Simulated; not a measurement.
Values are calculated unless marked as measured or tabulated.
Species: Am4+. Configuration: [Rn] 5f5 (the NIST ground configuration). Level of theory: Dirac Kohn-Sham, PBE, spin-unpolarised, spherical densities, finite nucleus; open shells fill j = l - 1/2 first; Fermi nuclear charge, rms radius 5.9048 fm (a radial shooting solver on a logarithmic mesh with Libxc functionals).

Normalised radial functions P(r) = r R(r) (large component), r in bohr:

r            5d3/2
0.0009447   0.0001
0.001467    0.0002
0.002278    0.0005
0.003536    0.0014
0.005491    0.0040
0.008526    0.0111
0.01324     0.0307
0.02056     0.0808
0.03166     0.1884
0.04916     0.3712
0.07633     0.5190
0.1185      0.3054
0.184      -0.4025
0.2858     -0.6904
0.4437      0.3345
0.6889      1.2904
1.07        0.8650
1.661       0.2020
2.558       0.0147
3.972       0.0002

5d3/2: eigenvalue -160.72 eV, 2 radial nodes at r = 0.146, 0.398 bohr, <r> = 0.805 bohr, 90 % of the charge inside 1.17 bohr.

Cost: the calculation behind this took 0.18 s of wall time on one thread (processor not recorded).
